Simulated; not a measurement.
Calculated with an electronic-structure code (gas phase, PBE0-D4/def2-TZVP geometries, no zero-point term in ΔE). CBS: MP2 limit from def2 TZ/QZ plus the TZ coupled-cluster correction, frozen cores. This one scheme is used for every species. Functionals use def2-TZVPP. B3LYP here is the variant with VWN-RPA as its local correlation; programs differ in this. HSE06 is defined as in plane-wave codes. Each species was taken in one conformer, which may not be the lowest.

Reaction (formal exchange of groups at a B–S bond): `BSBS` + `C#CO` → `OBS` + `BSC#C`

`BSBS`:

Z-matrix (Å, degrees):
```
B
S 1 1.784
H 1 1.191 2 120.7
H 1 1.192 2 116.5 3 -180.0
B 2 1.815 1 102.6 3 0.0
S 5 1.780 2 117.5 1 -180.0
H 5 1.189 2 120.8 1 0.0
H 6 1.343 5 96.8 2 -180.0
```

`C#CO`:

Cartesian coordinates in Å:
```
C 0.808 0.763 0.063
C -0.055 -0.037 -0.162
O -0.985 -0.890 -0.481
H 1.572 1.471 0.268
H -1.340 -1.308 0.312
```

`OBS`:

Z-matrix (Å, degrees):
```
B
S 1 1.813
O 1 1.351 2 121.4
H 1 1.193 2 120.6 3 -180.0
H 2 1.340 1 96.0 3 180.0
H 3 0.961 1 115.3 2 0.0
```

`BSC#C`:

```xyz
7

B    -0.589   -0.446    0.073
S     0.937   -1.626   -0.487
C     1.089   -0.014   -0.268
C     0.499    1.032    0.042
H    -0.866   -0.663    1.211
H    -1.364   -0.341   -0.825
H     0.294    2.058    0.255
```

| level | ΔE (kJ/mol) | difference from CCSD(T)/CBS |
| --- | --- | --- |
| LDA (SPW92) | -109.8 | -25.6 |
| revPBE-D4 | -92.2 | -8.0 |
| BLYP-D4 | -74.1 | 10.1 |
| B97M-V | -89.1 | -4.9 |
| B3LYP-D4 | -70.8 | 13.4 |
| r2SCANh-D4 | -92.9 | -8.7 |
| r2SCAN | -95.2 | -11.0 |
| B3LYP | -70.2 | 14.0 |
| HSE06 | -87.6 | -3.4 |
| LC-ωPBE | -82.3 | 1.9 |
| CCSD(T)/def2-SVP | -74.3 | 9.9 |
| SCS-MP2/def2-TZVPP | -88.3 | -4.1 |
| CCSD/def2-TZVPP | -72.6 | 11.6 |
| CCSD(T)/def2-TZVPP | -83.5 | 0.7 |
| HF/def2-QZVPP | -27.3 | 56.9 |
| MP2/CBS(def2) | -104.0 | -19.8 |
| CCSD(T)/CBS | -84.2 | 0 |

Largest T1 diagnostic among the species: 0.015.

In def2-TZVPP, CCSD(T) changes the Hartree–Fock value by −57.8 kJ/mol (the triples alone add −10.9 kJ/mol) and MP2 changes it by −77.6 kJ/mol. Leaving LDA and LC-ωPBE aside and taking each functional with its dispersion term where it has one, the values, not all of them listed here, spread over 35.0 kJ/mol, from r2SCAN-D4 to BHLYP-D4. LDA lies −16.8 kJ/mol from PBE without D4. From BLYP to BHLYP (50 % exact exchange), in def2-TZVPP and without D4, ΔE moves by +11.7 kJ/mol.

CCSD(T)/CBS has its own doubt, a few kJ/mol and more with outer-core shells, so smaller differences from it don't rank the levels.

Wall times of runs on species here (5 to 8 atoms): CCSD(T)/def2-SVP single point (4 runs), 0.3 to 2 s each on 2 to 4 threads; PBE-D4/def2-TZVPP single point (4 runs), 0.5 to 2.5 s each on 2 to 4 threads; B3LYP-D4/def2-TZVPP single point (4 runs), 0.65 to 4.1 s each on 2 to 4 threads; r2SCANh-D4/def2-TZVPP single point (4 runs), 1 to 4.1 s each on 2 to 4 threads; MP2/def2-QZVPP single point (3 runs), 4.2 to 16 s each on 2 threads; PBE0-D4/def2-TZVP vibrational analysis (4 runs), 10 s to 1.7 min each on 2 to 4 threads. They ran on various Arm Neoverse and Intel Xeon processors (where recorded). Some hosts were shared, so the times are rough. The program was a development build.
